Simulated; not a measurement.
Gas-phase electronic energies from the program, PBE0-D4/def2-TZVP geometries. CBS: MP2 limit from def2 TZ/QZ plus the TZ coupled-cluster correction, frozen cores. This one scheme is used for every species. Functionals use def2-TZVPP. B3LYP here is the variant with VWN-RPA as its local correlation; programs differ in this. For Ga, Ge outer-core shells are correlated without core-valence functions, which leaves a few kJ/mol of doubt a bond. Scalar relativity is left out up to krypton. Each species was taken in one conformer, which may not be the lowest.

Consider the formal exchange of groups at a Ge–F bond: `[CH3][GeH]([F])[SiH3]` + `[CH3][GaH][SiH3]` → `[CH3][Ga]([SiH3])[GeH]([CH3])[SiH3]` + H–F.

```tsv
level	ΔE (kJ/mol)	difference from CCSD(T)/CBS
PBE-D4	3.2	-1.2
revPBE-D4	3.2	-1.2
BLYP-D4	15.3	10.9
PBE0-D4	3.0	-1.4
B3LYP-D4	15.2	10.8
r2SCANh-D4	15.3	10.9
BHLYP-D4	18.3	13.9
revPBE	17.4	13.0
BLYP	33.8	29.4
PBE0	13.1	8.7
HF/def2-SVP	54.5	50.1
MP2/def2-SVP	20.2	15.8
CCSD(T)/def2-SVP	23.3	18.9
MP2/def2-TZVPP	0.7	-3.7
SCS-MP2/def2-TZVPP	15.0	10.6
HF/def2-QZVPP	57.3	52.9
CCSD(T)/CBS	4.4	0
```

Largest T1 diagnostic among the species: 0.012.

In def2-TZVPP, CCSD(T) changes the Hartree–Fock value by −46.1 kJ/mol (the triples alone add −5.4 kJ/mol) and MP2 changes it by −52.6 kJ/mol. The D4 term adds −16.5 kJ/mol with B3LYP and −10.1 kJ/mol with PBE0; it sums over pairs of atoms, weighted by their polarisabilities, and B3LYP, whose exchange is more repulsive, gets the larger term.

CCSD(T)/CBS has its own doubt, a few kJ/mol and more with outer-core shells, so smaller differences from it don't rank the levels.

Wall times of runs on species here (2 to 11 atoms): CCSD(T)/def2-QZVPP single point, 0.75 s on 2 threads; PBE0-D4/def2-TZVP vibrational analysis (3 runs), 1.2 s to 2.5 min each on 2 to 4 threads. The processor was Arm Neoverse V1 (where recorded). Some hosts were shared with other jobs. The program was a development build.
